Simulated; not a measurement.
The same molecule with X = Mg, Zn, Cd. PBE0-D4/def2-TZVP geometries, multiplicity 1. Each molecule was computed in one conformer, which needn't be the lowest.

Elements past krypton have def2 core potentials. Scalar relativity is left out up to krypton.

| X | molecule | mean X–C bond length / Å | HOMO energy (PBE/def2-TZVPP) / eV | HOMO energy (PBE0/def2-TZVPP) / eV | LUMO energy (PBE/def2-TZVPP) / eV |
| --- | --- | --- | --- | --- | --- |
| Zn | `C[CH2][Zn][CH3]` | 1.950 | -5.65 | -6.76 | -0.69 |
| Cd | `C[CH2][Cd][CH3]` | 2.123 | -5.43 | -6.48 | -0.80 |

Give the row for X = Mg, `C[CH2][Mg][CH3]`. (Estimate.)

Computed: 
```
 X           molecule  mean X–C bond length / Å  HOMO energy (PBE/def2-TZVPP) / eV  HOMO energy (PBE0/def2-TZVPP) / eV  LUMO energy (PBE/def2-TZVPP) / eV
Mg  `C[CH2][Mg][CH3]`                     2.096                              -4.97                               -6.11                              -1.15
```

From Mg to Cd the mean X–C bond length isn't monotonic: highest at Cd, lowest at Zn; the HOMO energy (PBE/def2-TZVPP) isn't monotonic: highest at Mg, lowest at Zn; the HOMO energy (PBE0/def2-TZVPP) isn't monotonic: highest at Mg, lowest at Zn; the LUMO energy (PBE/def2-TZVPP) isn't monotonic: highest at Zn, lowest at Mg. Bonds lengthen as the atom grows down the group.

Positive LUMOs are unbound, so they and the gaps depend on the basis.

Wall times of runs on species here (12 atoms): PBE0-D4/def2-TZVPP single point (3 runs), 2 to 11 s each on 2 to 4 threads; PBE0-D4/def2-TZVP vibrational analysis (3 runs), 86 s to 2.6 min each on 2 to 4 threads, plus one NVIDIA H100 GPU for one of the runs. They ran on various AMD EPYC and Arm Neoverse processors. The hosts and some GPUs were shared, so the times are rough. The program was a development build.
